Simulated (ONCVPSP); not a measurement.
# Mg (Z = 12): ONCV pseudisation with LDA (Perdew-Wang 92), scalar-relativistic reference atom.

Mg (Z = 12), optimised norm-conserving Vanderbilt (ONCV), made with ONCVPSP 4.0.1 (LDA (Perdew-Wang 92), scalar-relativistic). Core [He], reference 2s2 2p6 3s1.75 3p0.25. Waves: 2s+3s: rc 1.00 bohr, ncon 3, nbas 6, qcut 13 1/bohr, 2 projectors; 2p+3p: rc 1.25 bohr, ncon 4, nbas 6, qcut 12 1/bohr, 2 projectors. Local part: polynomial inside 0.95 bohr (lpopt 1, dvloc0 4 Ha). Core correction: polynomial model core, fcfact 0.6.

All-electron outer shells of the reference configuration (LDA (PZ), scalar-relativistic, ld1.x):

```tsv
shell	level (eV)	outermost node (bohr)	outermost maximum (bohr)
1s	-1253.98	–	0.09
2s	-79.83	0.18	0.55
2p	-47.25	–	0.48
3s	-5.06	0.90	2.50
3p	-1.59	0.95	3.46
```

(1) Is a potential produced?

Results:

(1) No. ONCVPSP 4.0.1 stopped with "test_data: must have ncon+3 <= nbas <= ncon+5, l= 1": the input breaks a rule of the program on the basis size: nbas must lie between ncon + 3 and ncon + 5.

The ONCVPSP run behind this lasted 0.01 s of wall time on one thread (processor not recorded).
